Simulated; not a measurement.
As4+, 29 electrons, occupied as [Ar] 3d10 5s1 (not the ground configuration). Calculated with a radial shooting solver on a logarithmic mesh with Libxc functionals: non-relativistic Kohn-Sham, B86b exchange with PBE correlation, spin-polarised, spherical densities, point nucleus; open shells are filled with parallel spins first.

Normalised radial functions P(r) = r R(r), r in bohr:

```
   r/bohr * 3s down, o 3p up (the largest magnitude, 1.44, reaches the edge; | marks zero, & curves that meet)
 0.003528                             o  *
 0.004074                             o  *
 0.004668                             o  *
  0.00539                             o   *
 0.006176                             o   *
 0.007132                             o    *
 0.008171                             o    *
 0.009437                             |o    *
  0.01081                             |o    *
  0.01249                             |o     *
  0.01431                             |o     *
  0.01652                             | o     *
  0.01893                             | o     *
  0.02186                             | o     *
  0.02504                             |  o    *
  0.02892                             |   o   *
   0.0334                             |    o *
  0.03827                             |     &
   0.0442                             |    * o
  0.05063                             |  *    o
  0.05848                             |*        o
    0.067                           * |          o
  0.07737                        *    |           o
  0.08864                     *       |            o
   0.1024                  *          |             o
   0.1173                *            |             o
   0.1355               *             |            o
   0.1552               *             |          o
   0.1792                 *           |      o
   0.2053                    *        |  o
   0.2371                          *o |
   0.2717                     o       |   *
   0.3138               o             |          *
   0.3595          o                  |                 *
   0.4151      o                      |                      *
   0.4756    o                        |                         *
   0.5493   o                         |                          *
   0.6344     o                       |                        *
   0.7268        o                    |                     *
   0.8394            o                |                *
   0.9616                o            |           *
    1.111                    o        |       *
    1.272                       o     |    *
    1.469                          o  |  *
    1.684                           o |*
    1.944                            o*
    2.228                             &
    2.572                             &
    2.947                             &
    3.404                             &
      3.9                             &
    4.504                             &
     5.16                             &
    5.959                             &
    6.827                             &
    7.884                             &
    9.033                             &
    10.43                             &
```

3s down: eigenvalue -241.25 eV, 2 radial nodes at r = 0.0605, 0.253 bohr, <r> = 0.608 bohr, 90 % of the charge inside 0.907 bohr. 3p up: eigenvalue -189.58 eV, 1 radial node at r = 0.224 bohr, <r> = 0.620 bohr, 90 % of the charge inside 0.949 bohr.

The run behind this took 0.24 s of wall time on one thread (processor not recorded).
